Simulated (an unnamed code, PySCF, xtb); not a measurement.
Energy difference R1 → P1, each structure at its B3LYP-D3(BJ)/def2-TZVP stationary point, reached from a drawn start; harmonic modes at that level show minima.
R1, BClGeH6O (SMILES B[O][GeH3].Cl) (charge 0, multiplicity 1):
```csv
atom,x (Å),y (Å),z (Å)
O,0.3666,0.0757,-0.0349
Ge,-1.4084,-0.1099,0.3522
H,-1.5926,-1.5946,0.6745
H,-2.1406,0.3119,-0.9239
H,-1.6981,0.8078,1.5460
B,1.2664,0.8613,0.5925
H,0.9318,1.5438,1.5196
H,2.3903,0.8462,0.1896
H,0.8730,-0.9665,-1.4514
Cl,1.0115,-1.7756,-2.4643
```
P1, BClGeH6O (SMILES BO.[Cl][GeH3]) (charge 0, multiplicity 1):
```
atom    x (Å)    y (Å)    z (Å)
----  -------  -------  -------
Ge    -1.1281  -1.5496   1.1512
H     -1.5752  -2.7463   1.9981
H     -1.6390  -1.6292  -0.2875
H     -1.4322  -0.2114   1.8250
Cl     1.0604  -1.7061   1.0420
B      0.9674   1.9203  -1.3844
H      0.2628   2.7502  -1.8727
H      2.1578   1.9353  -1.5110
O      0.3635   0.9471  -0.6718
H      0.9625   0.2897  -0.2889
```

| level | reaction energy (kcal/mol) | minus MP2/CBS(def2-TZVPPD, def2-QZVPPD) + ΔCCSD(T)/def2-TZVPPD |
|---|---|---|
| GFN1-xTB | -30.87 | -21.17 |
| GFN2-xTB | -16.23 | -6.53 |
| HF/def2-SVPD | -12.15 | -2.46 |
| HF/def2-TZVPPD | -11.79 | -2.10 |
| HF/def2-QZVPPD | -11.64 | -1.95 |
| SVWN5/def2-TZVPPD | -8.64 | 1.05 |
| PBE/def2-TZVPPD | -10.79 | -1.10 |
| PBE-D4/def2-TZVPPD | -10.38 | -0.69 |
| BLYP/def2-TZVPPD | -9.89 | -0.19 |
| BLYP-D3(BJ)/def2-TZVPPD | -9.29 | 0.41 |
| BLYP-D4/def2-TZVPPD | -9.01 | 0.69 |
| revPBE-D3(BJ)/def2-TZVPPD | -10.88 | -1.18 |
| revPBE-D4/def2-TZVPPD | -10.32 | -0.63 |
| r2SCAN/def2-TZVPPD | -10.35 | -0.66 |
| r2SCAN-D4/def2-TZVPPD | -10.25 | -0.55 |
| B3LYP/def2-TZVPPD | -10.32 | -0.62 |
| B3LYP-D3(BJ)/def2-TZVPPD | -9.83 | -0.14 |
| B3LYP-D4/def2-TZVPPD | -9.66 | 0.04 |
| PBE0/def2-TZVPPD | -11.42 | -1.72 |
| PBE0-D4/def2-TZVPPD | -11.05 | -1.36 |
| BHLYP/def2-TZVPPD | -10.69 | -0.99 |
| BHLYP-D3(BJ)/def2-TZVPPD | -10.38 | -0.69 |
| BHLYP-D4/def2-TZVPPD | -10.21 | -0.52 |
| M06-2X/def2-TZVPPD | -9.86 | -0.17 |
| CAM-B3LYP/def2-TZVPPD | -9.41 | 0.29 |
| CAM-B3LYP-D3(BJ)/def2-TZVPPD | -9.09 | 0.61 |
| wB97X-V/def2-TZVPPD | -10.04 | -0.34 |
| wB97M-V/def2-TZVPPD | -10.59 | -0.90 |
| B2PLYP/def2-TZVPPD | -9.46 | 0.24 |
| B2PLYP-D3(BJ)/def2-TZVPPD | -9.23 | 0.47 |
| B2PLYP-D4/def2-TZVPPD | -9.15 | 0.54 |
| MP2/def2-SVPD | -8.00 | 1.69 |
| MP2/def2-TZVPPD | -8.56 | 1.14 |
| MP2/def2-QZVPPD | -8.98 | 0.72 |
| SCS-MP2/def2-SVPD | -8.14 | 1.55 |
| SCS-MP2/def2-TZVPPD | -8.61 | 1.08 |
| SCS-MP2/def2-QZVPPD | -9.08 | 0.61 |
| CCSD/def2-SVPD | -8.68 | 1.02 |
| CCSD(T)/def2-TZVPPD | -8.86 | 0.83 |
| MP2/CBS(def2-TZVPPD, def2-QZVPPD) + ΔCCSD(T)/def2-TZVPPD | -9.70 | 0.00 |

 The comparison column counts from a level with limits of its own.

P less R. No zero-point or thermal terms; no spin–orbit coupling. One arrangement of each flexible species, with no search for the lowest. No counterpoise correction.

Correlated levels freeze the cores. CBS: X⁻³ extrapolation of the correlation energy, Hartree–Fock from the larger set.

Run with the unnamed code; PySCF for M06-2X and the D3/D4 terms; xtb for the GFN methods. All values are computed, each at the level named.
